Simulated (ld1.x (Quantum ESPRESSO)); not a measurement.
# Building the PAW potential for titanium (Ti) (LDA (PZ), scalar-relativistic).

Ti (Z = 22), PAW, made with ld1.x (Quantum ESPRESSO) 7.5 (LDA (PZ), scalar-relativistic). Core [Ne] 3s2, reference 3p6 3d2 4s1.75 4p0.25. Waves: 4s (bound): rcut 2.20, rcutus 3.00 bohr; 4s channel at 0.4 Ry: rcut 2.20, rcutus 3.00 bohr; 3p (bound): rcut 1.55, rcutus 1.85 bohr; 4p (bound): rcut 1.55, rcutus 1.85 bohr; 3d (bound): rcut 1.50, rcutus 1.85 bohr; 3d channel at 0.75 Ry: rcut 1.50, rcutus 1.85 bohr; 4f channel at 0.25 Ry: rcut 2.20, rcutus 2.85 bohr; 4f channel at 1.85 Ry: rcut 2.20, rcutus 2.85 bohr. Local part: all-electron potential smoothed inside 2.10 bohr (lloc = -1). Core correction: a·sin(br)/r model core inside 1.70 bohr. Augmentation charge: GAUSS, radius 1.30 bohr.

All-electron outer shells of the reference configuration (LDA (PZ), scalar-relativistic, ld1.x):

```tsv
shell	level (eV)	outermost node (bohr)	outermost maximum (bohr)
2p	-444.32	–	0.22
3s	-62.61	0.40	0.87
3p	-39.13	0.37	0.90
4s	-4.81	1.24	2.88
3d	-4.79	–	0.97
4p	-1.71	1.39	3.80
```

(1) Is a potential produced?

Answers

(1) No. ld1.x (Quantum ESPRESSO) 7.5 stopped with "run_pseudo: Errors in PS-KS equation": the pseudo-atom solver did not find the valence states with the expected number of nodes, which is the usual sign of a ghost state.

Cost: the run behind this lasted 1.6 s of wall time on one thread (processor not recorded).
